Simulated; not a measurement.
`C[SiH](O)O[SiH3]` + `[OH][GeH3]` → `C[SiH](O)[GeH2][OH]` + `O[SiH3]`  (formal exchange of groups at the Si–O bond)

Gas-phase electronic energies from the program, PBE0-D4/def2-TZVP geometries. CCSD(T)/CBS adds triple-zeta CCSD(T) − MP2 to the extrapolated MP2 energy (def2 sets, frozen cores). Functionals use def2-TZVPP. For Ge outer-core shells are correlated without core-valence functions, which leaves a few kJ/mol of doubt a bond. Scalar relativity is left out up to krypton. One conformer a species, not always the lowest.

Q: Is it downhill or uphill in electronic energy at CCSD(T)/CBS, and by how much? (Estimate.)

A: the program gave: Uphill: ΔE = +31.0 kcal/mol.

Q: What do these levels give: r2SCAN-D4, ωB97X-V, PBE0, SCS-MP2/def2-TZVPP, MP2/def2-QZVPP, MP2/CBS(def2)? (Best estimate.)

A: The calculation gave: r2SCAN-D4 30.5, ωB97X-V 31.0, PBE0 27.9, SCS-MP2/def2-TZVPP 33.1, MP2/def2-QZVPP 32.2, MP2/CBS(def2) 31.8 kcal/mol.

Largest T1 diagnostic among the species: 0.012.

From PBE to PBE0 (25 % exact exchange), in def2-TZVPP and without D4, ΔE moves by +2.4 kcal/mol. In def2-TZVPP, CCSD(T) changes the Hartree–Fock value by −6.0 kcal/mol (the triples alone add −0.8 kcal/mol) and MP2 changes it by −5.3 kcal/mol.

Wall times of runs on species here (6 to 13 atoms): PBE0-D4/def2-TZVPP single point (4 runs), 0.4 to 9 s each on 2 to 4 threads, plus one NVIDIA H100 GPU for one of the runs; CCSD(T)/def2-QZVPP single point, 29 s on 4 threads. They ran on various AMD EPYC, Arm Neoverse and Intel Xeon processors (where recorded). Some hosts and some GPUs were shared, so the times are rough. The program was a development build.
